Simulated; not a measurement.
Two isomers of C2H6GaNSi: A = `N[C]1=C[SiH2][GaH]1`, B = `C#[C][Ga]([NH2])[SiH3]`.

Calculated with an electronic-structure code (gas phase, PBE0-D4/def2-TZVP geometries, no zero-point term in ΔE). CCSD(T)/CBS is the MP2 limit (def2-TZVPP, def2-QZVPP) plus CCSD(T) − MP2 in def2-TZVPP, frozen cores. DFT in def2-TZVPP. B3LYP here is the variant with VWN-RPA as its local correlation; programs differ in this. For Ga outer-core shells are correlated without core-valence functions, which leaves a few kJ/mol of doubt a bond. Scalar relativity is left out up to krypton. One conformer a species, not always the lowest.

A:

```xyz
11

N     1.4229   -0.2924    1.5094
C     0.5291   -0.1892    0.4978
C    -0.3256    0.8648    0.2957
Si   -1.3365    0.6008   -1.2408
Ga    0.0500   -1.3264   -1.0696
H     1.9311   -1.1426    1.6568
H     1.4378    0.3804    2.2589
H    -0.3523    1.7147    0.9829
H    -2.8145    0.5165   -1.0396
H    -1.1349    1.6017   -2.3315
H     0.5929   -2.7283   -1.5201
```

B:

```xyz
11

C     0.302   -3.015    0.704
C     0.230   -1.883    0.285
Ga    0.084   -0.059   -0.295
N     0.490    0.203   -2.039
Si   -0.568    1.755    1.121
H     0.368   -4.016    1.067
H     0.461    1.097   -2.498
H     0.769   -0.537   -2.662
H     0.406    1.923    2.234
H    -1.907    1.498    1.718
H    -0.633    3.035    0.364
```

(1) Which is lower in electronic energy at CCSD(T)/CBS, and by how much? (An estimate is asked.)

(2) Give E(B) − E(A) in kcal/mol with PBE0-D4, r2SCAN-D4, MP2/def2-TZVPP, PBE-D4, B3LYP, CCSD(T)/def2-TZVPP, CCSD/def2-TZVPP. (An estimate is asked.)

Largest T1 diagnostic: 0.014.

Answers

(1) The program gave: B, by 7.5 kcal/mol.

(2) The program gave: PBE0-D4 4.2, r2SCAN-D4 0.2, MP2/def2-TZVPP -7.8, PBE-D4 4.3, B3LYP -5.0, CCSD(T)/def2-TZVPP -8.0, CCSD/def2-TZVPP -9.1. The order is the other way round with PBE0-D4, r2SCAN-D4, PBE-D4.

The D4 term adds +1.8 kcal/mol with B3LYP and +0.8 kcal/mol with PBE0; it sums over pairs of atoms, weighted by their polarisabilities, and B3LYP, whose exchange is more repulsive, gets the larger term. In def2-TZVPP, CCSD(T) changes the Hartree–Fock value by +4.5 kcal/mol (the triples alone add +1.1 kcal/mol) and MP2 changes it by +4.7 kcal/mol.

Wall times of runs on species here (11 atoms): PBE-D4/def2-TZVPP single point (2 runs), 3.3 to 4.2 s each on 2 to 4 threads; r2SCAN-D4/def2-TZVPP single point (2 runs), 7 to 8 s each on 2 to 4 threads; PBE0-D4/def2-TZVP relaxation (2 runs), 24 to 66 s each on 2 to 4 threads, plus one NVIDIA H100 GPU for one of the runs; CCSD(T)/def2-TZVPP single point (2 runs), 3.7 s to 4.4 min each on 2 to 4 threads, plus one NVIDIA H100 GPU for one of the runs. They ran on AMD EPYC 7R13 or Arm Neoverse V1. The hosts and some GPUs were shared, so the times are rough. The program was a development build.
